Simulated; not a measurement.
`C[S][Al]([CH3])[F]` → `[CH3][AlH][S]CF`  (isomerisation)

Calculated with an electronic-structure code (gas phase, PBE0-D4/def2-TZVP geometries, no zero-point term in ΔE). CCSD(T)/CBS is the MP2 limit (def2-TZVPP, def2-QZVPP) plus CCSD(T) − MP2 in def2-TZVPP, frozen cores. DFT in def2-TZVPP. Each species was taken in one conformer, which may not be the lowest.

CCSD(T)/CBS gives +273.4 kJ/mol.

(1) Another level gave +268.7 kJ/mol. Which?
A. SCS-MP2/def2-TZVPP
B. HF/def2-TZVPP
C. CCSD(T)/def2-TZVPP
D. ωB97X-V/def2-TZVPP

Largest T1 diagnostic among the species: 0.011.

Results:

(1) C. CCSD(T)/def2-TZVPP 268.7, HF/def2-TZVPP 264.7, SCS-MP2/def2-TZVPP 273.9, ωB97X-V 259.1 kJ/mol.

In def2-TZVPP, CCSD(T) changes the Hartree–Fock value by +4.1 kJ/mol (the triples alone add −1.3 kJ/mol) and MP2 changes it by +15.4 kJ/mol. From PBE to PBE0 (25 % exact exchange), in def2-TZVPP and without D4, ΔE moves by +6.2 kJ/mol.

CCSD(T)/CBS has its own doubt, a few kJ/mol and more with outer-core shells, so smaller differences from it don't rank the levels.

Wall-clock times of runs on species here (11 atoms): PBE0-D4/def2-TZVPP single point (2 runs), 1.4 to 3 s each; CCSD(T)/def2-TZVPP single point (2 runs), 51 s to 2.3 min each. They ran on 4 threads of AMD EPYC 9R45 or Arm Neoverse V1. The hosts were shared, so the times are rough. The program was a development build.
